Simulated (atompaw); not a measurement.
cobalt: PAW (atompaw) pseudisation with PBE, scalar-relativistic reference atom.

atompaw 4.2.0.5 was run on this input:

```
Co 27
GGA-PBE scalarrelativistic loggrid 1500 logderivrange -10 5 376
4 4 3 0 0 0
4 1 0
3 2 7
0 0 0
c
c
v
v
c
v
v
v
3
1.90 1.45 1.65 1.20
n
n
y
0.85
n
y
-0.1
y
2.2
n
custom rrkj gramschmidtortho besselshape
4 0 troulliermartins
1.05
1.90
1.40
1.90
1.90
1.90
1.55
1.55
PWSCFOUT
UPFDX 0.0125d0 UPFXMIN -7.d0 UPFZMESH 27.d0
END
```

Command:

```bash
atompaw < Co.input > Co.log
```

The program printed (summary file):

```
Completed calculations for Co (AE)

 Exchange-correlation type: GGA, Perdew-Burke-Ernzerhof

 Radial integration grid is logarithmic
 r0 =   3.0804019E-04 h =   8.3170852E-03   n =      1500 rmax =   8.0000000E+01

 Scalar relativistic calculation

 AEatom converged in  44 iterations
   nz     =  27.00
   delta  =       6.537758095221E-17

 All Electron Orbital energies:
  n  l      occupancy      energy
  1  0      2.0000000E+00 -5.5808261E+02
  2  0      2.0000000E+00 -6.6075544E+01
  3  0      2.0000000E+00 -7.5266059E+00
  4  0      2.0000000E+00 -4.0204403E-01
  2  1      6.0000000E+00 -5.6589653E+01
  3  1      6.0000000E+00 -4.8242030E+00
  4  1      0.0000000E+00 -9.3825735E-02
  3  2      7.0000000E+00 -6.0299645E-01

 Total energy
   Total                    :    -2786.29196428566411

 ---
 Completed calculations for Co (SC)

 Exchange-correlation type: GGA, Perdew-Burke-Ernzerhof

 Radial integration grid is logarithmic
 r0 =   3.0804019E-04 h =   8.3170852E-03   n =      1500 rmax =   8.0000000E+01

 Scalar relativistic calculation

 SCatom converged in   1 iterations
   nz     =  27.00
   delta  =       3.251681181493E-17

 Valence Electron Orbital energies:
  n  l      occupancy      energy
   3  0      2.0000000E+00 -7.5266059E+00
   4  0      2.0000000E+00 -4.0204404E-01
   3  1      6.0000000E+00 -4.8242030E+00
   4  1      0.0000000E+00 -9.3825735E-02
   3  2      7.0000000E+00 -6.0299645E-01

 Total energy
   Total                    :    -2786.29196428599425
   Valence                  :     -376.11328643473382

 PAW parameters:
       lmax =            3
         rc =    1.9107541617758967
        irc =         1051
   rc_shape =    1.4520600666345942
    rc_vloc =    1.6587811399915384
    rc_core =    1.2092070485458772
   Vloc: Norm-conserving Troullier-Martins with l= 4;e=   0.0000E+00
   Projector type: RRKJ pseudization + Gram-Schmidt ortho.
   Bessel compensation charge shape zeroed at   1.4521E+00

 Number of basis functions     8
 No.   n  nodes  l      Energy         Cp coeff         Occ
  1    3    2    0   -0.7526606E+01  0.1000000E+01  0.2000000E+01
  2    4    3    0   -0.4020440E+00  0.9343481E+00  0.2000000E+01
  3    3    1    1   -0.4824203E+01  0.1000000E+01  0.6000000E+01
  4    4    2    1   -0.9382573E-01  0.6636898E+00  0.0000000E+00
  5    3    0    2   -0.6029964E+00  0.1000000E+01  0.7000000E+01
  6  999    1    2    0.8500000E+00  0.8104730E+00  0.0000000E+00
  7  999    0    3   -0.1000000E+00  0.1000000E+01  0.0000000E+00
  8  999    1    3    0.2200000E+01 -0.9179973E-01  0.0000000E+00

 Eigenvalues of overlap operator (in the basis of projectors):
    1        9.48338633E-02
    2        2.91110011E-01
    3        1.04609715E+00
    4        9.76037942E+00
    5        1.83481835E+01
    6        1.71208433E+02
    7        2.67226721E+02
    8        1.42670664E+03

 Orbital leakage outside PAW augmentation regions
   orb  is_core?  %out_of_sphere
   1 0    T           0.00
   2 0    T           0.00
   3 0    F           0.26
   4 0    F          81.30
   2 1    T           0.00
   3 1    F           0.76
   4 1    F          94.76
   3 2    F           9.72

 Summary of PAW energies
   Total valence energy     :   -376.11098723426096
   Smooth energy            :     65.26638107089586
   One center               :   -441.37736830515684
   Smooth kinetic           :     53.94327020932139
   Vloc energy              :      3.36696851408770
   Smooth exch-corr         :    -15.45657119135541
   One-center xc            :   -103.16587613303678
```

The run took about 5.2 s on one core of a shared server CPU.
